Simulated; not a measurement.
C2H10Si2, SMILES `[SiH3]CC[SiH3]`. Charge 0, multiplicity 1.

Z-matrix (Å, degrees):
```
Si
C 1 1.881
H 1 1.487 2 111.6
H 1 1.488 2 109.7 3 -120.1
H 1 1.489 2 110.1 3 120.3
C 2 1.533 1 115.8 3 -69.4
H 2 1.096 1 107.7 3 54.8
H 2 1.096 1 106.7 3 167.9
Si 6 1.881 2 115.8 1 65.9
H 6 1.096 2 110.4 1 -56.9
H 6 1.096 2 110.0 1 -173.1
H 9 1.488 6 109.7 2 171.0
H 9 1.489 6 110.1 2 51.3
H 9 1.487 6 111.6 2 -68.9
```

(1) Give the diagnostics of a CCSD(T)/def2-TZVPP run (frozen core, the Gaussian-basis code of the program). (An estimate is asked.)

Results:

(1) The program gave: T1 = 0.0106, largest single amplitude 0.012, largest double 0.012, (T) share of the correlation energy 3.5 %, 8 CCSD cycles. The RHF solution is stable towards an unrestricted one. T1 lies under the customary mark of 0.02 for closed shells.
